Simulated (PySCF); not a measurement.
# How methods differ on the ionisation energy of Mt⁸³⁺

Mt⁸³⁺ [Ar] 3d8 (3F) → Mt⁸⁴⁺ [Ar] 3d7 (4F), as a difference of total energies. Calculation: PySCF 2.14, in an uncontracted even-tempered set (16 s from 32 bohr⁻², ratio 2.5; 13 p from 41 bohr⁻², ratio 2.5; 7 d from 41 bohr⁻², ratio 2.5; 4 f from 160 bohr⁻², ratio 2.7; 3 g from 240 bohr⁻², ratio 2.7); scalar relativity by spin-free X2C-1e. Correlated levels: outer shells: [Ne] frozen; virtual orbitals above 40 to 60 times the deepest correlated orbital energy dropped. The calculations carry no spin-orbit coupling.

| method | ionisation energy (eV) |
| --- | --- |
| UHF | 12053.6 |
| PBE | 12051.8 |
| PBE0 | 12052.8 |
| r2SCAN | 12055.6 |
| r2SCANh | 12055.7 |
| M06-2X | 12056.7 |
| MP2 (outer shells) | 12055.2 |

Task: Estimate what LDA gives.

Result: 12050.9 eV, closest to PBE among the rows shown.

Task: Estimate what SCS-MP2 (outer shells) gives.

Result: 12055.1 eV, closest to MP2 (outer shells) among the rows shown.

Spin-orbit coupling is strong in these open shells (close to jj coupling). The scalar numbers leave it out and a first-order estimate fails, so it can dominate the gap to the real levels.

Breit and QED terms and the two-electron picture change are absent.

For comparison: 11870 ± 190 eV (theoretical estimate listed by NIST; NIST Atomic Spectra Database, ionization energies).
